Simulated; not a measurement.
All-electron atom: Lr II in [Rn] 5f14 7s2.

Calculated with a radial shooting solver on a logarithmic mesh with Libxc functionals: scalar-relativistic Kohn-Sham, LDA (Slater exchange, Perdew-Wang correlation), spin-unpolarised, spherical densities, finite nucleus; Fermi nuclear charge, rms radius 5.95 fm (estimated from 0.836 A^(1/3) + 0.57 fm).

Energy parts (eV):
| part | energy |
|---|---|
| total | -1019720.29 |
| kinetic | 1267062.67 |
| electron-nucleus | -2643866.57 |
| Hartree | 372436.02 |
| exchange-correlation | -15352.41 |

Orbitals (lengths in bohr, moments of r in powers of bohr):
orbital  occ.  eigenvalue (eV)      <r>    <1/r>
1s          2        -153645.8  0.01143    152.9
2s          2        -30071.27  0.04793    36.12
2p          6        -23833.29  0.04634    27.98
3s          2        -7861.556   0.1242    13.13
3p          6        -6172.711   0.1312    10.89
3d         10        -4955.803   0.1202    9.951
4s          2        -2133.704   0.2660    5.760
4p          6        -1584.754   0.2919    4.886
4d         10        -1121.280   0.3014    4.400
4f         14        -661.3526   0.2898    4.059
5s          2        -505.8084   0.5349    2.691
5p          6        -327.3957   0.6101    2.263
5d         10        -166.1226   0.7019    1.905
5f         14         -19.9791   0.9902    1.347
6s          2         -79.0292    1.172    1.138
6p          6         -38.1030    1.503   0.8614
6d          0          -8.3631    2.632   0.4857
6f          0          -1.0142    12.60  0.09648
7s          2         -11.7421    3.154   0.3959
7p          0          -6.0916    4.409   0.2801

The highest occupied level is 7s at -11.742 eV. The density falls to 0.001 e/bohr^3 at r = 4.54 bohr.

The run behind this took 0.2 s (wall time) on one thread (processor not recorded).
